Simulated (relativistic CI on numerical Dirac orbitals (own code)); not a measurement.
What each ingredient does to the levels of Db C

Base calculation: Dirac-Coulomb-Breit CI, separate exchange-only KLI orbitals for each configuration, model QED, unscaled Slater integrals.

CI space (outside the closed core 1s2): 2s²2p², 2s2p³, 2p⁴, 2s²2p3s, 2s²2p3p, 2s²2p3d, 2p³3s, 2p³3p, 2s2p²3s, 2p³3d, 2s2p²3p, 2s²2p4s, 2s2p²3d, 2s²2p4p, 2s²2p4d, 2s²2p4f, 2s²3s², 2s²3s3p, 2s²3s3d, 2s²2p5s, 2s²3p², 2s²2p5p, 2s²2p5d, 2s²2p5f, 2s²2p5g, 2s²3p3d, 2s2p3s², 2s²3d², 2s2p²4s, 2s2p²4p, 2s2p²4d, 2s2p3s3p, 2s2p²4f, 2s2p3s3d, 2s2p3p², 2s2p3p3d. Levels of other configurations are missing.

Variants: (1) Breit term removed; (2) configuration mixing switched off. Shifts of the energy above 2s²2p² ³P0, in eV, for the lowest level and the first level of each name with at least 55 % of one term (blank where a level changes its place among those of its configuration and J or its character, or is not in the variant):

```
       Level     Base    Δ(1)   Δ(2)
  2s²2p² ³P0      0.0     0.0    0.0
  2s²2p² ³P1   7864.5   +94.3   -3.4
  2s²2p² ¹D2   7876.8  +118.8   -3.3
  2s²2p² ³P2  15834.4  +185.8   +3.9
  2s²2p² ¹S0  15943.1  +157.9   +5.1
  2s2p³ ³D°3  16293.7  +162.8   -5.3
  2s2p³ ³P°0  16429.7   +94.4   -5.1
  2s2p³ ¹D°2  16464.2  +137.0   -4.6
  2s2p³ ³P°1  16471.9  +115.8   -5.0
     2p⁴ ³P2  17045.3   +52.7  -13.2
     2p⁴ ¹S0  17155.9   +24.5  -14.4
     2p⁴ ³P1  24973.2  +127.1   -5.9
     2p⁴ ¹D2  24985.6  +151.5   -5.7
2s²2p3s ³P°0  25241.5  +132.5   -1.0
```

At this charge energies of transitions that change n are usually good to better than 1 %, and those within a shell (Δn = 0) to a few per cent.

Ionisation energy from the two ground configurations alone: base 43763 eV; Breit term removed 43921.1 eV. The NIST ASD value (theoretical) is 43800 eV.

LS names give the leading component of a level, which can be under half, so a name can repeat, a term be missing and a line seem to break the LS rules.

Timing: 3 timed runs behind this needed 1.6 to 7.2 s of wall time each, on one thread (processor not recorded).
